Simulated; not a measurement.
Program: an electronic-structure code.

The input (input.yaml):

```yaml
crystal:
  periodic: [false, false, false]
  atoms:
    - { symbol: Si, position_ang: [-0.062871, 0.06873, 0.017013] }
    - { symbol: O, position_ang: [-0.212522, 0.257311, 1.744278] }
    - { symbol: C, position_ang: [-0.838535, -0.729904, 2.657864] }
    - { symbol: H, position_ang: [-1.09316, -0.320387, 3.662271] }
    - { symbol: H, position_ang: [-1.679537, -1.225244, 2.221713] }
    - { symbol: H, position_ang: [0.031255, -1.439215, 2.765251] }
    - { symbol: F, position_ang: [1.711384, -0.132716, -0.230732] }
    - { symbol: F, position_ang: [-0.438062, 1.449963, -0.913621] }
    - { symbol: F, position_ang: [-1.280101, -1.023494, -0.780844] }
basis:
  gaussian: { orbitals: "6-31G" }
hamiltonian:
  xc: pbe
  dispersion: d4
md:
  timestep: 1000.0
  n_steps: 25
  ensemble: nve_milne
  temperature: 500.0
  initial_velocities: maxwell_boltzmann
  seed: 502140
  masses: [{ species: H, mass: 2.014 }]
```

Run as:

```bash
$ dft run input.yaml --threads 1 --pin off --max-ram 2048MiB --backend cpu --events-out ev --progress --plain --runs-dir out
```

Task: Is this a sound run?

Result: The time step is many times too long. The program accepted the input, but its numbers aren't properties of this system. The run was cut off at its time limit.

```
md step     0: t =     0.00 fs  T =   500.0 K  F+E_penalty+E_count = -19145.51177198 eV  E_kin = 0.452410 eV  conserved = -19145.05936198 eV  (27 SCF iters)
md step     2: t =  2000.00 fs  T = 1412832.0 K  F+E_penalty+E_count = -19102.42441223 eV  E_kin = 1278.358598 eV  conserved = -17824.06581408 eV  (2544 SCF iters)
md step     3: t =  3000.00 fs  T = 2894232.3 K  F+E_penalty+E_count = -19102.42331807 eV  E_kin = 2618.759250 eV  conserved = -16483.66406820 eV  (224 SCF iters)
md step     4: t =  4000.00 fs  T = 1035843.2 K  F+E_penalty+E_count = -19102.42295788 eV  E_kin = 937.251610 eV  conserved = -18165.17134833 eV  (227 SCF iters)
md step     5: t =  5000.00 fs  T = 1848224.2 K  F+E_penalty+E_count = -19102.42262723 eV  E_kin = 1672.310245 eV  conserved = -17430.11238239 eV  (225 SCF iters)
md step     6: t =  6000.00 fs  T = 2894230.9 K  F+E_penalty+E_count = -19102.42235059 eV  E_kin = 2618.757966 eV  conserved = -16483.66438480 eV  (227 SCF iters)
md step     7: t =  7000.00 fs  T = 1035842.6 K  F+E_penalty+E_count = -19102.42223040 eV  E_kin = 937.251065 eV  conserved = -18165.17116498 eV  (217 SCF iters)
md step     8: t =  8000.00 fs  T = 1848223.7 K  F+E_penalty+E_count = -19102.42210200 eV  E_kin = 1672.309729 eV  conserved = -17430.11237288 eV  (215 SCF iters)
[... lines left out ...]
Error: SIGTERM received: run cancelled behind 476 evaluations of the mean field
```

Timing: the PBE-D4/6-31G dynamics run behind this (9 atoms in its input) was stopped at its time limit after 90 s of wall time on one thread of AMD EPYC 7R43 (Zen 3), with a peak memory of 0.13 GiB. The host was shared with other jobs. The program was a development build.
